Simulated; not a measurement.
Ac29+, configuration [Kr] 4d10 4f14 (the NIST ground configuration).

Method: Dirac Kohn-Sham, HCTH/407, spin-unpolarised, spherical densities, point nucleus; computed with a radial shooting solver on a logarithmic mesh with Libxc functionals.

Energy parts (hartree):
part                       energy
total                 -25421.3474
kinetic                30702.6714
electron-nucleus      -63367.5903
Hartree                 7676.2851
exchange-correlation    -432.7135

Orbitals (lengths in bohr, moments of r in powers of bohr; r(max) is where P^2 peaks):
orbital  occ.  eigenvalue (hartree)  <1/r>       <r^4>    r(max)      <r^2>  small-component weight
1s1/2       2             -3958.222  116.0   2.330e-07  0.008604  0.0002869                1.18e-01
2s1/2       2             -755.0018  29.12  0.00003208   0.05100   0.004247                2.77e-02
2p1/2       2             -728.5333  29.02  0.00001853   0.03670   0.002947                2.78e-02
2p3/2       4             -608.9348  21.94  0.00003323   0.04525   0.004114                2.38e-02
3s1/2       2             -210.1472  10.64    0.001139    0.1436    0.02740                9.47e-03
3p1/2       2             -198.1441  10.54   0.0009707    0.1332    0.02468                9.43e-03
3p3/2       4             -170.7246  8.670    0.001486    0.1502    0.03082                8.25e-03
3d3/2       4             -151.5524  8.579   0.0009450    0.1157    0.02318                8.15e-03
3d5/2       6             -145.8721  8.189    0.001069    0.1202    0.02482                7.85e-03
4s1/2       2             -73.34998  4.592     0.02269    0.3193     0.1261                3.45e-03
4p1/2       2             -67.97364  4.485     0.02309    0.3153     0.1259                3.35e-03
4p3/2       4             -60.77152  3.849     0.03345    0.3481     0.1522                2.92e-03
4d3/2       4             -52.13413  3.682     0.03446    0.3356     0.1507                2.73e-03
4d5/2       6             -50.76828  3.550     0.03807    0.3450     0.1587                2.62e-03
4f5/2       6             -39.42304  3.304     0.03721    0.2931     0.1479                2.31e-03
4f7/2       8             -39.06282  3.256     0.03889    0.2972     0.1516                2.27e-03

The highest occupied level is 4f7/2 at -1063.0 eV. For comparison, the ionisation energy in NIST's Atomic Spectra Database is 1030 eV (theoretical). In exact Kohn-Sham theory the highest level is minus the ionisation energy, but local and semilocal functionals leave it too shallow, through self-interaction and a potential that decays too fast; potentials with the right tail come closer. Summed over all electrons, <r^2> = 5.269 bohr^2, which gives a Langevin (diamagnetic) susceptibility term of -4.17 x 10^-6 cm^3/mol. The density falls to 0.001 e/bohr^3 at r = 1.18 bohr.

Run time: the run behind this took 0.12 s of wall time on one thread of Arm Neoverse V2. The host was shared with other jobs, which can slow a run.
